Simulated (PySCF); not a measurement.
Geometry (Å), X unknown:
| atom | x | y | z |
| --- | --- | --- | --- |
| X1 | -0.16 | 0.74 | 0.01 |
| C2 | -0.36 | 2.00 | -1.81 |
| C3 | -0.50 | 2.00 | 1.81 |
| O4 | 1.56 | -0.18 | 0.06 |
| Si5 | 1.97 | -1.79 | 0.06 |
| O6 | 0.57 | -2.68 | 0.02 |
| Si7 | -1.08 | -2.44 | -0.04 |
| O8 | -1.36 | -0.80 | -0.03 |
| H9 | -1.41 | 2.30 | -1.98 |
| H10 | 0.22 | 2.93 | -1.70 |
| H11 | -0.01 | 1.51 | -2.74 |
| H12 | 0.33 | 2.72 | 1.95 |
| H13 | -0.60 | 1.43 | 2.75 |
| H14 | -1.42 | 2.60 | 1.69 |
| H15 | 2.78 | -2.10 | -1.15 |
| H16 | 2.72 | -2.13 | 1.30 |
| H17 | -1.70 | -3.07 | 1.16 |
| H18 | -1.61 | -3.04 | -1.29 |

Total charge 0, multiplicity 1, PBE0-D3(BJ)/def2-SVP geometry.

GIAO shieldings of the other atoms, PBE0, x2c-TZVPall-2c with free s on X and pcSseg-1 elsewhere, two-component X2C with screened spin–orbit coupling, gas phase (PySCF).

```csv
atoms,spin-free (ppm),with spin–orbit (ppm)
Si5/Si7,390.0,404.8
O4/O8,32.9,10.8
O6,234.5,235.4
C2/C3,161.4,130.3
H9/H10/H11/H12/H13/H14,30.83,30.83
H15/H16/H17/H18,26.11,25.82
```

The difference holds spin–orbit coupling and the nuclei's own spin-dependent field terms, which count from fluorine on.

Problem. What is X, and roughly what is its own shielding with spin–orbit coupling?

Solution. X is hafnium (Hf); σ = 5710 ppm at X1. The compound is (Me)2Hf(OSiH2)2O.

Cost: of two timed runs behind this (inputs of 18 atoms), the shorter took 4.3 min of wall time and the longer 16 min, on one thread of Arm Neoverse V1. The hosts were shared with other jobs, which can slow a run.
